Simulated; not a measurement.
A geometry optimisation was started from the structure below. H6O3Si3 (intended: SMILES O1[SiH2]O[SiH2]O[SiH2]1), positions of Si1 and O4 exchanged.

```xyz
12

Si    -0.9223     0.5695    -1.1234
O      0.2480     0.3640     1.4977
Si    -0.8692     1.2034     0.4825
O      1.5390    -0.1554     0.4821
Si    -0.6170    -1.1210    -0.9938
O      1.0284    -1.4238    -0.5708
H      2.6335    -0.6547     1.3267
H      2.0605     0.9699    -0.3120
H     -0.4870     2.6218     0.4212
H     -2.2113     1.1136     1.0764
H     -0.8948    -1.7525    -2.2918
H     -1.5080    -1.7349     0.0053
```
Charge 0, spin multiplicity 1.

Problem. Where does a relaxation with PBE/def2-TZVP, restricted take it?

Solution. After 72 energy evaluations the energy has fallen by 2244.7 kJ/mol and it rearranges, SMILES O[Si@@H]1O[Si@H](O)[SiH2]1. Against the start: No longer counted as bonds: Si3–H10 (1.47 → 3.27 Å), Si5–H11 (1.47 → 3.39 Å). Newly counted as bonds: Si1–H10 (2.61 → 1.50 Å), Si1–H11 (2.60 → 1.50 Å), O2–Si5 (3.03 → 1.69 Å), Si3–O4 (2.77 → 1.66 Å), O4–H8 (1.47 → 0.97 Å), O6–H7 (2.60 → 0.97 Å). The end point (C1): minimum.

Final geometry:
```xyz
12

Si    -1.0293     0.1779    -1.2371
O      0.1564    -0.0534     1.3931
Si     0.2291     1.3108     0.3967
O      1.7742     1.6457    -0.1142
Si    -0.5188    -1.3341     0.5200
O      0.5487    -2.5731     0.2490
H      1.3331    -2.3673    -0.2835
H      2.3457     2.1265     0.5053
H     -0.3036     2.4686     1.1815
H     -2.4661     0.5920    -1.3191
H     -0.4683    -0.0203    -2.6099
H     -1.6013    -1.9736     1.3183
```

Another start of this set ends 245.4 kJ/mol lower at this level (the intended structure, SMILES O1[SiH2]O[SiH2]O[SiH2]1; D3h). On the way the run lingered on a plateau 99.0 kJ/mol above its end. Bonds are judged by distance (1.2 times the sum of covalent radii, 1.32 for bridging hydrogen, 1.5 where pieces are held stiffly; atoms across a flat four-ring of two O, N, S or halogen bridges, and doubly bridged s-block atoms, are not joined).
